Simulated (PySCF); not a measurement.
## Successive ionisation energies of berkelium

Calculated with PySCF 2.14, two-component X2C-1e (Gaussian nucleus, no Breit or QED terms), each ion in its own even-tempered basis; GMP2 freezes the deep shells of the larger ions and drops the highest virtual spinors; eV.

```tsv
ion	configuration	GHF (spin-free)	GHF (screened spin-orbit)	GMP2 (screened spin-orbit)	NIST	kind
Bk⁶³⁺	[Ar] 3d10 4s2 4p4	4453.8	4356.8	4357.8	4365 ± 19	theoretical
Bk⁶⁴⁺	[Ar] 3d10 4s2 4p3	4559.5	4438.1	4439.1	4445 ± 24	theoretical
Bk⁶⁵⁺	[Ar] 3d10 4s2 4p2	4635.4	4929.4	4931.0	4940 ± 30	theoretical
Bk⁶⁶⁺	[Ar] 3d10 4s2 4p1	4716.2	5025.0	5025.5	5040 ± 40	theoretical
Bk⁶⁷⁺	[Ar] 3d10 4s2	5239.6	5237.7	5240.7	5270 ± 40	theoretical
Bk⁶⁸⁺	[Ar] 3d10 4s1	5339.4	5337.5	5338.9	5360 ± 50	theoretical
Bk⁶⁹⁺	[Ar] 3d10	8600.1	8500.3	8501.7	8500 ± 50	theoretical
Bk⁷⁰⁺	[Ar] 3d9	8772.2	8675.0	8676.4	8670 ± 60	theoretical
Bk⁷¹⁺	[Ar] 3d8	8957.8	8859.5	8860.6	8850 ± 60	theoretical
Bk⁷²⁺	[Ar] 3d7	9145.0	9056.3	9056.5	9050 ± 70	theoretical
Bk⁷³⁺	[Ar] 3d6	9321.6	9243.7	9243.5	9240 ± 90	theoretical
Bk⁷⁴⁺	[Ar] 3d5	9567.4	9425.8	9425.6	9420 ± 90	theoretical
```

(1) Where is the largest relative jump?

## Answers

(1) From Bk⁶⁸⁺ to Bk⁶⁹⁺: 5338.9 to 8501.7 eV, where the electron removed from [Ar] 3d10 comes from a deeper shell or subshell.
